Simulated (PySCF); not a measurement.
Radial density of Lr⁹⁶⁺ (lawrencium, charge +96)

UHF, [He] 2s2 2p3, high-spin 4S determinant. Computed with PySCF 2.14 in an even-tempered Gaussian basis (17 s from 95 bohr⁻², ratio 2.2; 13 p from 120 bohr⁻², ratio 2.2; 5 d from 450 bohr⁻², ratio 2.4; 5 f from 670 bohr⁻², ratio 2.4; 4 g from 1000 bohr⁻², ratio 2.4), with scalar relativity by spin-free X2C-1e.

```
r (bohr)  4πr²ρ (e/bohr)  4πr²(ρα − ρβ)
  0.0154           89.29        28.5313
  0.0258           95.54        56.5052
  0.0434           99.97        56.1806
  0.0730           30.06        17.0013
   0.123           1.067         0.6808
   0.207        0.001352         0.0011
```

Densities and radii are taken from the X2C orbitals without a picture-change correction, which distorts them close to the nucleus.

Spin-orbit coupling, which splits the p, d and f shells strongly at this Z, is absent. Spin-orbit coupling is strong in this species (close to jj coupling), so the high-spin LS determinant is a model state, not a physical level.
